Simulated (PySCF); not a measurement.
## NMR parameters of [RuCp(CO)2(CS)]+

[RuCp(CO)2(CS)]+, [C8H5O2RuS]+, point group C1.

Geometry:
```json
{"atom": "Ru1", "x (Å)": "0.013", "y (Å)": "0.123", "z (Å)": "-0.605"}
{"atom": "C2", "x (Å)": "0.747", "y (Å)": "-1.139", "z (Å)": "1.089"}
{"atom": "C3", "x (Å)": "-0.680", "y (Å)": "-1.169", "z (Å)": "1.097"}
{"atom": "C4", "x (Å)": "-1.157", "y (Å)": "0.154", "z (Å)": "1.304"}
{"atom": "C5", "x (Å)": "-0.012", "y (Å)": "1.011", "z (Å)": "1.473"}
{"atom": "C6", "x (Å)": "1.151", "y (Å)": "0.216", "z (Å)": "1.346"}
{"atom": "H7", "x (Å)": "1.408", "y (Å)": "-1.998", "z (Å)": "0.980"}
{"atom": "H8", "x (Å)": "-1.300", "y (Å)": "-2.054", "z (Å)": "0.949"}
{"atom": "H9", "x (Å)": "-2.201", "y (Å)": "0.456", "z (Å)": "1.380"}
{"atom": "H10", "x (Å)": "-0.038", "y (Å)": "2.081", "z (Å)": "1.681"}
{"atom": "H11", "x (Å)": "2.179", "y (Å)": "0.571", "z (Å)": "1.428"}
{"atom": "C12", "x (Å)": "1.584", "y (Å)": "0.320", "z (Å)": "-1.670"}
{"atom": "O13", "x (Å)": "2.535", "y (Å)": "0.434", "z (Å)": "-2.274"}
{"atom": "C14", "x (Å)": "-0.827", "y (Å)": "1.608", "z (Å)": "-1.459"}
{"atom": "O15", "x (Å)": "-1.339", "y (Å)": "2.498", "z (Å)": "-1.938"}
{"atom": "C16", "x (Å)": "-0.733", "y (Å)": "-1.060", "z (Å)": "-1.871"}
{"atom": "S17", "x (Å)": "-1.358", "y (Å)": "-2.053", "z (Å)": "-2.849"}
```

Total charge +1.

GIAO calculations in PySCF on the PBE0-D3(BJ)/def2-SVP structure: isolated species, scalar relativity only through the core potential, equivalent atoms averaged; basis pcSseg-1 (def2-TZVP on Ru).

(1) Give the isotropic shieldings (ppm) with PBE0, wB97X-D.

(2) And the chemical shifts, against references computed in the same way?

(3) Which part of the shielding of S17 depends on the functional?

Results:

(1) 
```csv
atoms,environment,PBE0,wB97X-D
S17,sulfur bonded to C,90,67
O13/O15,oxygen bonded to C,-107.2,-110.0
C16,"carbon bonded to Ru, S",-136.8,-149.6
C12/C14,"carbon bonded to O, Ru",-28.9,-31.2
C2/C3/C4/C5/C6,"carbon bonded to 2 C, Ru, H",87.8,88.3
H7/H8/H9/H10/H11,"hydrogen on a carbon bonded to 2 C, Ru",25.61,25.78
HOMO–LUMO gap (eV),–,5.72,9.12
```

(2) 
| atoms | nucleus, reference | PBE0 | wB97X-D |
| --- | --- | --- | --- |
| S17 | 33S, CS2 | 406 | 427 |
| O13/O15 | 17O, H2O | 441.7 | 443.2 |
| C16 | 13C, TMS | 321.2 | 334.1 |
| C12/C14 | 13C, TMS | 213.3 | 215.8 |
| C2/C3/C4/C5/C6 | 13C, TMS | 96.6 | 96.3 |
| H7/H8/H9/H10/H11 | 1H, TMS | 5.66 | 5.60 |

(3) Diamagnetic: PBE0 1058, wB97X-D 1058 ppm; paramagnetic: PBE0 -968, wB97X-D -991 ppm. The diamagnetic part, set mainly by inner electrons, hardly moves; the paramagnetic part goes with low-lying magnetically allowed excitations and carries the spread.

Ru is described by an effective core potential, so it has no shielding of its own here; spin–orbit effects on the atoms bonded to it, which can be large, are absent, and the values of these neighbours are rough. The averaged C atoms aren't alike in the static structure (σ from 76 to 97 ppm); the average presumes fast exchange among these sites. Unscaled 17O shifts of doubly bonded oxygen tend to come out too high, by tens of ppm or more. Experimental scales use liquid or dissolved standards, which lie at an offset from isolated H2O (liquid H2O: subtract about 36 ppm).

Wall time of the runs with 17 atoms in the input: wB97X-D/pcSseg-1 Ru:def2-TZVP NMR shielding, 4.5 min; PBE0/pcSseg-1 Ru:def2-TZVP NMR shielding, 4.5 min. They ran on one thread of Intel Xeon at 2.5 GHz. This isn't a like-for-like benchmark. The hosts were shared with other jobs, which can slow a run.
